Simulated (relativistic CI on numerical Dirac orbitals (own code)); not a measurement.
# Rn⁴⁴⁺: computed level list

Calculated at this level of theory: Dirac-Coulomb-Breit CI, separate exchange-only KLI orbitals for each configuration, a model potential for QED, unscaled Slater integrals (own radial code, finite nucleus).

Configuration list (outside the closed core [Ar] 3d10): 4s²4p⁶4d⁶, 4s²4p⁶4d⁵4f, 4s²4p⁵4d⁷, 4s4p⁶4d⁷, 4s²4p⁵4d⁶4f, 4s4p⁶4d⁶4f, 4s²4p⁶4d⁵5s, 4s²4p⁶4d⁴4f5s, 4s²4p⁶4d⁵5d, 4s4p⁶4d⁶5s, 4s²4p⁶4d⁵6s, 4p⁶4d⁸, 4p⁵4d⁹, 4p⁵4d⁸4f, 4s²4p⁶4d⁴5s², 4s²4p⁶4d³4f5s², 4s²4p⁵4d⁴4f5s², 4s4p⁶4d⁴4f5s². Double excitations out of closed p, d and f shells are left out; levels of such configurations are missing from the list, as are those of other unlisted configurations, and high levels can miss mixing partners.

The lowest level is 4s²4p⁶4d⁶ ³F4, with 41 % of that term; Hund's rules for 4s²4p⁶4d⁶ give ⁵D with J = 4, of which the calculation keeps J, while another term leads.

| No. | Configuration | Term | J | E (eV) | % | Landé g | jj configuration (%) |
| --- | --- | --- | --- | --- | --- | --- | --- |
| 1 | 4s²4p⁶4d⁶ | ³F | 4 | 0.000 | 41 | 1.239 | 4d5/2^2 (97) |
| 2 | 4s²4p⁶4d⁶ | ³P | 2 | 4.021 | 38 | 1.259 | 4d5/2^2 (97) |
| 3 | 4s²4p⁶4d⁶ | ³P | 0 | 14.160 | 55 |  | 4d5/2^2 (93) |
| 4 | 4s²4p⁶4d⁶ | ⁵D | 3 | 35.435 | 60 | 1.342 | 4d3/2^3 4d5/2^3 (97) |
| 5 | 4s²4p⁶4d⁶ | ⁵D | 4 | 36.095 | 45 | 1.182 | 4d3/2^3 4d5/2^3 (97) |
| 6 | 4s²4p⁶4d⁶ | ⁵D | 1 | 38.143 | 46 | 1.262 | 4d3/2^3 4d5/2^3 (97) |
| 7 | 4s²4p⁶4d⁶ | ³G | 5 | 40.265 | 61 | 1.129 | 4d3/2^3 4d5/2^3 (99) |
| 8 | 4s²4p⁶4d⁶ | ³H | 6 | 40.306 | 65 | 1.103 | 4d3/2^3 4d5/2^3 (99) |
| 9 | 4s²4p⁶4d⁶ | ³F | 2 | 43.961 | 47 | 0.985 | 4d3/2^3 4d5/2^3 (97) |
| 10 | 4s²4p⁶4d⁶ | ³D | 3 | 44.803 | 31 | 1.061 | 4d3/2^3 4d5/2^3 (98) |
| 11 | 4s²4p⁶4d⁶ | ³P | 0 | 49.273 | 64 |  | 4d3/2^3 4d5/2^3 (91) |
| 12 | 4s²4p⁶4d⁶ | ³P | 1 | 51.915 | 67 | 1.232 | 4d3/2^3 4d5/2^3 (97) |
| 13 | 4s²4p⁶4d⁶ | ¹G | 4 | 52.072 | 45 | 1.050 | 4d3/2^3 4d5/2^3 (97) |
| 14 | 4s²4p⁶4d⁶ | ³D | 2 | 52.454 | 31 | 1.125 | 4d3/2^3 4d5/2^3 (93) |
| 15 | 4s²4p⁶4d⁶ | ³F | 3 | 53.042 | 57 | 1.063 | 4d3/2^3 4d5/2^3 (99) |
| 16 | 4s²4p⁶4d⁶ | ⁵D | 2 | 74.200 | 63 | 1.436 | 4d3/2^2 4d5/2^4 (97) |
| 17 | 4s²4p⁶4d⁶ | ⁵D | 0 | 76.008 | 63 |  | 4d3/2^2 4d5/2^4 (97) |
| 18 | 4s²4p⁶4d⁶ | ³H | 4 | 77.392 | 41 | 1.103 | 4d3/2^2 4d5/2^4 (98) |
| 19 | 4s²4p⁶4d⁶ | ⁵D | 3 | 78.882 | 31 | 1.203 | 4d3/2^2 4d5/2^4 (96) |
| 20 | 4s²4p⁶4d⁶ | ³H | 5 | 79.536 | 61 | 1.092 | 4d3/2^2 4d5/2^4 (99) |
| 21 | 4s²4p⁶4d⁶ | ¹I | 6 | 81.354 | 65 | 1.052 | 4d3/2^2 4d5/2^4 (99) |
| 22 | 4s²4p⁶4d⁶ | ³F | 3 | 83.017 | 42 | 0.979 | 4d3/2^2 4d5/2^4 (98) |
| 23 | 4s²4p⁶4d⁶ | ³D | 1 | 84.057 | 50 | 0.989 | 4d3/2^2 4d5/2^4 (96) |
| 24 | 4s²4p⁶4d⁶ | ¹G | 4 | 85.425 | 51 | 1.044 | 4d3/2^2 4d5/2^4 (97) |
| 25 | 4s²4p⁶4d⁶ | ³F | 2 | 86.042 | 35 | 1.047 | 4d3/2^2 4d5/2^4 (97) |
| 26 | 4s²4p⁶4d⁶ | ³F | 2 | 92.505 | 65 | 0.895 | 4d3/2^2 4d5/2^4 (98) |
| 27 | 4s²4p⁶4d⁶ | ³F | 4 | 94.421 | 62 | 1.159 | 4d3/2^2 4d5/2^4 (98) |
| 28 | 4s²4p⁶4d⁶ | ¹D | 2 | 103.533 | 77 | 1.023 | 4d3/2^2 4d5/2^4 (97) |
| 29 | 4s²4p⁶4d⁶ | ¹S | 0 | 113.016 | 79 |  | 4d3/2^2 4d5/2^4 (95) |
| 30 | 4s²4p⁶4d⁶ | ³P | 1 | 116.902 | 60 | 1.495 | 4d3/2 4d5/2^5 (98) |

Energies count from the lowest computed level. Filled j subshells are mostly left out of the jj labels.

The mean weight of the leading LS term, summed over parents, in these 30 levels is 53 %, and that of the leading jj configuration (from the same eigenvectors) 97 %, so jj coupling describes them better and the LS labels are nominal.

At this charge energies of transitions that change n are usually good to better than 1 %, and those within a shell (Δn = 0) to a few per cent.

LS names give the leading component of a level, which can be under half, so a name can repeat, a term be missing and a line seem to break the LS rules.

Time and hardware: the calculation behind this took 7.1 s of wall time on one thread of Intel Xeon 6975P-C (Granite Rapids). The host was shared with other jobs.
